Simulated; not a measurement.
Values are calculated unless marked as measured or tabulated.
Isoelectronic series with 23 electrons, all held in the configuration [Ar] 3d5, which need not be the ground one along the series. Level of theory: Dirac Kohn-Sham, PBE, spin-unpolarised, spherical densities, finite nucleus; open shells fill j = l - 1/2 first; Fermi nuclear charge, rms radius of each element as measured or else 0.836 A^(1/3) + 0.57 fm (a radial shooting solver on a logarithmic mesh with Libxc functionals). Total energies (hartree) and mean radii <r> (bohr):

| ion | E (hartree) | 3d5/2 | 3d3/2 |
|---|---|---|---|
| Fm77+ | -28101.2145 | 0.1192 | 0.1140 |
| Md78+ | -28794.3683 | 0.1178 | 0.1126 |
| No79+ | -29500.7345 | 0.1164 | 0.1112 |
| Lr80+ | -30220.1495 | 0.1151 | 0.1098 |
| Rf81+ | -30953.9689 | 0.1138 | 0.1084 |
| Db82+ | -31702.1162 | 0.1125 | 0.1071 |
| Sg83+ | -32465.0075 | 0.1113 | 0.1058 |
| Bh84+ | -33243.0831 | 0.1100 | 0.1045 |
| Hs85+ | -34037.0843 | 0.1088 | 0.1033 |
| Mt86+ | -34845.9308 | 0.1077 | 0.1021 |

Cost: 10 timed runs behind this took 0.07 s of wall time each, on one thread (processor not recorded).
